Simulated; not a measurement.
An input meant for Si(amdMe)2 (C8H18N4Si) (charge 0, singlet).

```yaml
crystal:
  periodic: [false, false, false]
  atoms:
    - {symbol: Si, position_ang: [-0.731510, -0.956154, -0.000564]}
    - {symbol: N, position_ang: [-0.278802, -0.421994, 1.992373]}
    - {symbol: C, position_ang: [-0.864266, -0.434200, 3.305897]}
    - {symbol: C, position_ang: [0.991145, -0.711505, 1.731667]}
    - {symbol: C, position_ang: [2.091617, -0.933869, 2.729487]}
    - {symbol: N, position_ang: [1.123483, -0.899123, 0.403936]}
    - {symbol: C, position_ang: [2.343208, -1.173730, -0.302481]}
    - {symbol: H, position_ang: [-0.662965, -1.365769, 3.886655]}
    - {symbol: H, position_ang: [-1.965966, -0.346976, 3.213401]}
    - {symbol: H, position_ang: [-0.522699, 0.423673, 3.932153]}
    - {symbol: H, position_ang: [2.246458, -2.021247, 2.903660]}
    - {symbol: H, position_ang: [1.859321, -0.461945, 3.702282]}
    - {symbol: H, position_ang: [3.051835, -0.524083, 2.358387]}
    - {symbol: H, position_ang: [2.107466, -1.306557, -1.375318]}
    - {symbol: H, position_ang: [2.859157, -2.097787, 0.049538]}
    - {symbol: H, position_ang: [3.075242, -0.335824, -0.230775]}
    - {symbol: N, position_ang: [-0.332940, -0.377473, -1.992637]}
    - {symbol: C, position_ang: [-0.186839, -0.943086, -3.306704]}
    - {symbol: C, position_ang: [-0.945140, 0.771996, -1.731380]}
    - {symbol: C, position_ang: [-1.447581, 1.776106, -2.729127]}
    - {symbol: N, position_ang: [-1.161788, 0.849442, -0.403664]}
    - {symbol: C, position_ang: [-1.749894, 1.952533, 0.303133]}
    - {symbol: H, position_ang: [-1.132182, -0.971977, -3.899202]}
    - {symbol: H, position_ang: [0.164570, -1.990883, -3.214009]}
    - {symbol: H, position_ang: [0.569918, -0.400800, -3.921712]}
    - {symbol: H, position_ang: [-2.534833, 1.632372, -2.913485]}
    - {symbol: H, position_ang: [-0.922178, 1.683780, -3.697910]}
    - {symbol: H, position_ang: [-1.315306, 2.809645, -2.352591]}
    - {symbol: H, position_ang: [-1.809797, 1.691784, 1.376738]}
    - {symbol: H, position_ang: [-2.779959, 2.201719, -0.044628]}
    - {symbol: H, position_ang: [-1.138796, 2.881931, 0.226889]}
basis:
  gaussian: {orbitals: "6-31G*"}
magnetization: {spin_polarized: true, initial_magnetization: 1}
hamiltonian: {xc: {name: B3LYP5}}
output: {forces: true}
```

```sh
$ dft run in.yaml --threads 2 --pin off --events-out ev --progress --plain --max-ram 32768MiB --backend cuda --devices 0, --max-vram 18GiB
```

Output, abridged:

```
Error: a molecule whose nuclei and cores have a total charge of 108 cannot have a net charge of 0 together with 1 unpaired electrons
```

Question: What is wrong with this run?

Answer: The number of unpaired electrons doesn't fit the electron count. The input was rejected before any iteration.

Time and hardware: the calculation behind this (31 atoms in its input) lasted 0.05 s of wall time on one NVIDIA H100 GPU, with 2 threads of AMD EPYC 7R13. The host and GPU were shared, so the time is rough. The program was a development build.
